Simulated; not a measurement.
B, 5 electrons, occupied as [He] 2s2 2p1.

Calculated with a radial shooting solver on a logarithmic mesh with Libxc functionals: scalar-relativistic Kohn-Sham, LDA (Slater exchange, Perdew-Wang correlation), spin-polarised, spherical densities, point nucleus; open shells are filled with parallel spins first.

Energy parts (hartree):
total: -24.35988
kinetic: 24.19271
electron-nucleus: -56.54629
Hartree: 11.53130
exchange-correlation: -3.53759

Orbitals (lengths in bohr, moments of r in powers of bohr; r(max) is where P^2 peaks):
orbital,occ.,eigenvalue (hartree),r(max),<1/r>,<r^2>,<r>
1s up,1,-6.56499,0.2122,4.614,0.1503,0.3326
1s down,1,-6.55252,0.2120,4.621,0.1496,0.3318
2s up,1,-0.36033,1.512,0.7408,4.581,1.948
2s down,1,-0.31910,1.530,0.7236,4.829,1.995
2p up,1,-0.15052,1.541,0.6104,6.433,2.233
2p down,0,-0.11346,1.598,0.5796,7.503,2.393

The highest occupied level is 2p up at -4.096 eV. The density falls to 0.001 e/bohr^3 at r = 3.91 bohr. Summed over all electrons, <r^2> = 16.14 bohr^2, which gives a Langevin (diamagnetic) susceptibility term of -12.8 x 10^-6 cm^3/mol. For comparison, the ionisation energy in NIST's Atomic Spectra Database is 8.298 eV (measured). In exact Kohn-Sham theory the highest level is minus the ionisation energy, but local and semilocal functionals leave it too shallow, through self-interaction and a potential that decays too fast; potentials with the right tail come closer. Spin moment in Bohr magnetons: 1.

The calculation behind this took 0.1 s on one thread (processor not recorded).
